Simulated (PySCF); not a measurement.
Quadrupole couplings in Pd(PH3)2(C2F4) (F[C]1(F)=[C](F)(F)->[Pd]<-1(<-[PH3])<-[PH3], C₂H₆F₄P₂Pd)

Bonds: Pd1-P2 2.340 Å, Pd1-P6 2.339 Å, Pd1-C10 2.065 Å, Pd1-C13 2.060 Å, C10-F11 1.339 Å, C10-F12 1.339 Å, C10-C13 1.428 Å, C13-F14 1.339 Å, C13-F15 1.340 Å. P2 carries H3, H4, H5; P6 carries H7, H8, H9.

[PySCF 2.14 with density-fitted X2C routines: field gradients with picture change; PBE0/pcSseg-1 (x2c-TZVPall-2c with s functions decontracted on Pd), spin–orbit X2C-1e with SNSO screening, gas phase, finite nuclei, structure from PBE0-D3(BJ)/def2-SVP]

Quadrupole moments (barn): 105Pd 0.66. Density functionals give field gradients at transition metals only roughly, most of all for d10 centres.

(1) Give Vzz, the asymmetry η and eQq/h.

(2) What do the heavy atoms' gradients become without picture change?

## Answers

(1) 
```csv
nucleus,atoms,Vzz (au),η,eQq/h (MHz)
105Pd,Pd1,1.360,0.71,211.0
```

(2) 
| atoms | with picture change | without |
| --- | --- | --- |
| Pd1 | 1.360 | 1.770 |

Vzz in au. Without picture change the untransformed operator acts on decoupled orbitals, whose amplitude near the nucleus is too large.

Run time: the PySCF run behind this (15 atoms in its input) took 5.8 min on one thread of Intel Xeon 6975P-C, with a peak memory of 2 GiB. The host was shared with other jobs, which can slow a run.
